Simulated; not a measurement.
Born–Oppenheimer molecular dynamics of C2H8FIn (12 atoms, charge 0, multiplicity 1). It starts at the highest image of a converged band, a first-order saddle point between two minima.

Computed with UKS PBE0-D4/def2-mTZVP.

```json
{"ensemble": "NVE (velocity Verlet)", "time step": "0.5 fs", "steps asked": "198", "starting velocities drawn for": "300 K", "seed": "5337"}
```

Frames 1 fs apart, positions in Å, forces in eV/Å.

Velocities at 80 fs (Å/ps):

```
In -0.82 -1.55 -1.53
H 14.68 43.32 29.83
C -0.12 5.89 8.10
C 2.45 6.36 3.82
H 16.89 43.17 38.86
F 1.93 -2.95 -2.11
H 9.36 17.37 -3.81
H 4.60 -2.20 7.58
H -0.13 -25.09 -9.45
H 11.59 -27.68 4.97
H -22.82 45.22 -5.41
H -5.00 -7.22 9.25
```

```xyz
12
Properties=species:S:1:pos:R:3:forces:R:3 time_fs=80 energy_less_start_eV=-0.362 T=581
In 0.005 -0.028 -0.024 1.96 -1.00 0.04
H 2.519 3.606 3.385 -0.86 1.40 -0.08
C 0.184 1.620 -1.351 0.15 0.15 -0.89
C -1.355 -1.103 1.178 0.31 -0.10 0.68
H 2.886 3.006 3.418 0.85 -1.40 0.07
F 1.870 -1.232 0.026 -1.91 1.29 -0.08
H 0.237 1.125 -2.354 -0.01 0.54 0.60
H 1.101 2.237 -1.234 -0.65 -0.45 0.05
H -0.727 2.253 -1.332 0.56 -0.27 0.03
H -2.259 -1.357 0.659 -0.56 0.04 -0.36
H -1.617 -0.548 2.097 0.17 -0.34 -0.36
H -0.849 -2.043 1.411 -0.03 0.13 0.27
12
Properties=species:S:1:pos:R:3:forces:R:3 time_fs=81 energy_less_start_eV=-0.352 T=573
In 0.004 -0.030 -0.026 2.00 -1.02 -0.02
H 2.530 3.655 3.414 -0.48 0.78 -0.06
C 0.184 1.626 -1.343 0.54 -0.37 -1.09
C -1.352 -1.097 1.182 0.10 -0.20 0.90
H 2.907 3.042 3.457 0.48 -0.79 0.05
F 1.871 -1.234 0.024 -1.92 1.29 -0.08
H 0.246 1.145 -2.355 0.01 0.45 0.67
H 1.103 2.233 -1.226 -0.61 -0.29 0.11
H -0.724 2.227 -1.341 0.11 0.20 0.13
H -2.250 -1.385 0.662 -0.51 0.18 -0.34
H -1.639 -0.505 2.090 0.33 -0.70 -0.66
H -0.854 -2.049 1.422 -0.05 0.47 0.37
12
Properties=species:S:1:pos:R:3:forces:R:3 time_fs=82 energy_less_start_eV=-0.324 T=551
In 0.004 -0.031 -0.027 2.03 -1.03 -0.07
H 2.536 3.712 3.443 0.17 -0.28 0.02
C 0.184 1.632 -1.336 0.79 -0.90 -1.10
C -1.350 -1.091 1.187 -0.26 -0.37 0.81
H 2.932 3.072 3.497 -0.17 0.28 -0.03
F 1.872 -1.236 0.022 -1.92 1.30 -0.08
H 0.256 1.169 -2.349 0.03 0.26 0.54
H 1.098 2.226 -1.217 -0.40 -0.03 0.20
H -0.721 2.203 -1.349 -0.38 0.65 0.21
H -2.246 -1.410 0.662 -0.27 0.36 -0.22
H -1.658 -0.469 2.076 0.41 -0.92 -0.74
H -0.860 -2.051 1.436 -0.04 0.68 0.45
12
Properties=species:S:1:pos:R:3:forces:R:3 time_fs=83 energy_less_start_eV=-0.273 T=512
In 0.003 -0.033 -0.029 2.05 -1.05 -0.11
H 2.544 3.766 3.473 0.62 -1.00 0.10
C 0.185 1.637 -1.330 0.74 -1.25 -0.92
C -1.347 -1.085 1.193 -0.64 -0.57 0.47
H 2.955 3.104 3.537 -0.62 1.00 -0.10
F 1.871 -1.238 0.020 -1.91 1.30 -0.08
H 0.265 1.196 -2.339 0.07 0.00 0.21
H 1.090 2.219 -1.206 -0.08 0.29 0.30
H -0.722 2.185 -1.355 -0.70 0.94 0.27
H -2.244 -1.432 0.660 0.04 0.55 -0.06
H -1.673 -0.441 2.055 0.41 -0.95 -0.61
H -0.866 -2.046 1.455 0.02 0.75 0.52
12
Properties=species:S:1:pos:R:3:forces:R:3 time_fs=84 energy_less_start_eV=-0.253 T=497
In 0.003 -0.035 -0.030 2.06 -1.07 -0.14
H 2.558 3.811 3.503 0.71 -1.14 0.12
C 0.187 1.641 -1.325 0.32 -1.31 -0.63
C -1.345 -1.080 1.198 -0.91 -0.77 -0.03
H 2.973 3.146 3.575 -0.71 1.14 -0.13
F 1.870 -1.238 0.018 -1.90 1.29 -0.08
H 0.276 1.222 -2.326 0.12 -0.26 -0.21
H 1.081 2.214 -1.192 0.25 0.59 0.41
H -0.729 2.176 -1.358 -0.65 0.98 0.33
H -2.242 -1.449 0.657 0.29 0.68 0.08
H -1.683 -0.422 2.029 0.31 -0.79 -0.28
H -0.872 -2.035 1.478 0.12 0.67 0.57
12
Properties=species:S:1:pos:R:3:forces:R:3 time_fs=85 energy_less_start_eV=-0.282 T=519
In 0.003 -0.037 -0.032 2.06 -1.09 -0.16
H 2.578 3.846 3.534 0.43 -0.69 0.08
C 0.189 1.644 -1.320 -0.28 -1.07 -0.34
C -1.344 -1.075 1.204 -0.99 -0.94 -0.60
H 2.985 3.197 3.612 -0.43 0.69 -0.09
F 1.867 -1.238 0.015 -1.89 1.28 -0.08
H 0.287 1.246 -2.316 0.16 -0.46 -0.60
H 1.075 2.216 -1.175 0.42 0.75 0.47
H -0.742 2.176 -1.359 -0.27 0.77 0.37
H -2.238 -1.460 0.655 0.43 0.73 0.14
H -1.691 -0.411 2.000 0.13 -0.45 0.19
H -0.876 -2.017 1.507 0.23 0.48 0.61
12
Properties=species:S:1:pos:R:3:forces:R:3 time_fs=86 energy_less_start_eV=-0.315 T=544
In 0.003 -0.039 -0.034 2.05 -1.11 -0.15
H 2.602 3.874 3.566 -0.17 0.26 -0.04
C 0.190 1.646 -1.316 -0.74 -0.63 -0.17
C -1.344 -1.071 1.210 -0.87 -1.05 -1.10
H 2.992 3.255 3.649 0.16 -0.27 0.03
F 1.864 -1.238 0.013 -1.86 1.27 -0.08
H 0.300 1.266 -2.311 0.17 -0.54 -0.78
H 1.072 2.224 -1.152 0.34 0.71 0.47
H -0.757 2.184 -1.355 0.26 0.45 0.38
H -2.229 -1.463 0.655 0.42 0.67 0.13
H -1.698 -0.404 1.973 -0.10 -0.02 0.68
H -0.878 -1.994 1.542 0.33 0.24 0.63
12
Properties=species:S:1:pos:R:3:forces:R:3 time_fs=87 energy_less_start_eV=-0.331 T=557
In 0.003 -0.041 -0.035 2.04 -1.12 -0.13
H 2.625 3.905 3.598 -0.76 1.21 -0.18
C 0.191 1.647 -1.312 -0.87 -0.15 -0.19
C -1.344 -1.068 1.214 -0.60 -1.03 -1.32
H 3.001 3.311 3.686 0.76 -1.21 0.18
F 1.860 -1.236 0.011 -1.84 1.25 -0.08
H 0.315 1.280 -2.313 0.15 -0.46 -0.66
H 1.073 2.239 -1.126 0.03 0.48 0.39
H -0.770 2.196 -1.348 0.71 0.14 0.36
H -2.216 -1.460 0.656 0.26 0.50 0.03
H -1.706 -0.397 1.952 -0.28 0.34 1.00
H -0.878 -1.969 1.583 0.39 0.04 0.59
12
Properties=species:S:1:pos:R:3:forces:R:3 time_fs=88 energy_less_start_eV=-0.381 T=596
In 0.004 -0.043 -0.037 2.02 -1.13 -0.10
H 2.640 3.947 3.627 -0.79 1.24 -0.20
C 0.192 1.649 -1.308 -0.69 0.25 -0.36
C -1.345 -1.065 1.218 -0.25 -0.81 -1.09
H 3.017 3.356 3.724 0.79 -1.25 0.20
F 1.854 -1.234 0.008 -1.80 1.23 -0.08
H 0.331 1.291 -2.322 0.10 -0.27 -0.28
H 1.073 2.258 -1.095 -0.35 0.14 0.24
H -0.776 2.209 -1.338 0.97 -0.10 0.30
H -2.201 -1.453 0.656 -0.01 0.25 -0.12
H -1.716 -0.387 1.941 -0.33 0.48 1.02
H -0.873 -1.943 1.629 0.35 -0.04 0.47
12
Properties=species:S:1:pos:R:3:forces:R:3 time_fs=89 energy_less_start_eV=-0.457 T=653
In 0.004 -0.046 -0.038 1.99 -1.12 -0.06
H 2.649 4.000 3.656 -0.22 0.34 -0.06
C 0.191 1.650 -1.304 -0.33 0.50 -0.58
C -1.346 -1.064 1.220 0.08 -0.40 -0.42
H 3.040 3.389 3.764 0.22 -0.34 0.06
F 1.848 -1.232 0.006 -1.76 1.21 -0.09
H 0.348 1.299 -2.333 0.02 -0.05 0.19
H 1.071 2.279 -1.063 -0.65 -0.19 0.07
H -0.773 2.222 -1.325 0.99 -0.23 0.22
H -2.186 -1.443 0.656 -0.32 -0.05 -0.29
H -1.729 -0.372 1.939 -0.23 0.33 0.71
H -0.866 -1.918 1.680 0.21 0.01 0.25
12
Properties=species:S:1:pos:R:3:forces:R:3 time_fs=90 energy_less_start_eV=-0.486 T=676
In 0.005 -0.048 -0.040 1.96 -1.09 -0.02
H 2.655 4.056 3.683 0.40 -0.63 0.12
C 0.191 1.652 -1.300 0.11 0.57 -0.72
C -1.347 -1.062 1.222 0.32 0.05 0.43
H 3.065 3.419 3.805 -0.40 0.62 -0.12
F 1.841 -1.229 0.003 -1.71 1.18 -0.09
H 0.365 1.306 -2.342 -0.06 0.14 0.58
H 1.062 2.298 -1.030 -0.79 -0.45 -0.08
H -0.761 2.232 -1.310 0.76 -0.24 0.12
H -2.174 -1.433 0.653 -0.55 -0.32 -0.40
H -1.745 -0.355 1.944 -0.04 0.02 0.23
H -0.856 -1.893 1.733 0.00 0.14 -0.05
12
Properties=species:S:1:pos:R:3:forces:R:3 time_fs=91 energy_less_start_eV=-0.482 T=674
In 0.006 -0.051 -0.042 1.91 -1.04 0.02
H 2.665 4.106 3.712 0.71 -1.11 0.23
C 0.191 1.655 -1.297 0.54 0.46 -0.73
C -1.347 -1.061 1.225 0.37 0.42 1.15
H 3.086 3.454 3.845 -0.72 1.10 -0.23
F 1.833 -1.225 0.001 -1.65 1.14 -0.09
H 0.382 1.315 -2.346 -0.12 0.27 0.80
H 1.046 2.312 -0.997 -0.72 -0.59 -0.19
H -0.742 2.240 -1.293 0.33 -0.13 0.02
H -2.167 -1.427 0.647 -0.59 -0.48 -0.35
H -1.761 -0.337 1.952 0.15 -0.30 -0.24
H -0.847 -1.866 1.786 -0.22 0.25 -0.38
```

Of the whole run (99 fs, mean temperature of the second half 647 K): The conserved energy stayed within 0.17 meV per atom of its start (net change 0.11 meV per atom), so the integration is sound. The kinetic energy rose, since the run started high on the potential surface and went downhill. It ends in pieces (C2H6FIn + H2), so much of that is their flight and rotation, not heat. A run of 0.099 ps of so small a system gives no equilibrium averages. The orbitals were unrestricted but ended closed-shell.

Time of the run: 17 min on 4 threads of Arm Neoverse N1, on a shared host, peak memory 0.39 GiB.
